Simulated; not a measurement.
Calculated with an electronic-structure code (gas phase, PBE0-D4/def2-TZVP geometries, no zero-point term in ΔE). CCSD(T)/CBS is the MP2 limit (def2-TZVPP, def2-QZVPP) plus CCSD(T) − MP2 in def2-TZVPP, frozen cores. DFT in def2-TZVPP. B3LYP here is the variant with VWN-RPA as its local correlation; programs differ in this. For Se outer-core shells are correlated without core-valence functions, which leaves a few kJ/mol of doubt a bond. Scalar relativity is left out up to krypton. One conformer a species, not always the lowest.

Consider the redistribution: `C=C([SeH])B[SiH3]` + `[SiH3][SiH2]Cl` → `[SiH3]B[SiH2][SiH3]` + `C=C(Cl)[SeH]`.

(1) Is it downhill or uphill in electronic energy at CCSD(T)/CBS, and by how much? (Best estimate.)

(2) What do these levels give: B3LYP-D4, r2SCAN, MP2/def2-TZVPP, CCSD/def2-TZVPP, CCSD(T)/def2-TZVPP, CCSD/CBS(def2)? (An estimate is asked.)

Largest T1 diagnostic among the species: 0.015.

## Answers

(1) The calculation gave: Uphill: ΔE = +186.1 kJ/mol.

(2) The program gave: B3LYP-D4 182.8, r2SCAN 177.2, MP2/def2-TZVPP 190.9, CCSD/def2-TZVPP 185.3, CCSD(T)/def2-TZVPP 182.8, CCSD/CBS(def2) 188.6 kJ/mol.

From PBE to PBE0 (25 % exact exchange), in def2-TZVPP and without D4, ΔE moves by +9.0 kJ/mol. In def2-TZVPP, CCSD(T) changes the Hartree–Fock value by −21.8 kJ/mol (the triples alone add −2.5 kJ/mol) and MP2 changes it by −13.7 kJ/mol.

Wall times of runs on species here (7 to 13 atoms): PBE0-D4/def2-TZVPP single point (4 runs), 2.5 to 6 s each; PBE0-D4/def2-TZVP vibrational analysis (3 runs), 69 s to 4.6 min each. They ran on 2 to 4 threads of Arm Neoverse V1 or Arm Neoverse V2 (where recorded). Some hosts were shared, so the times are rough. The program was a development build.
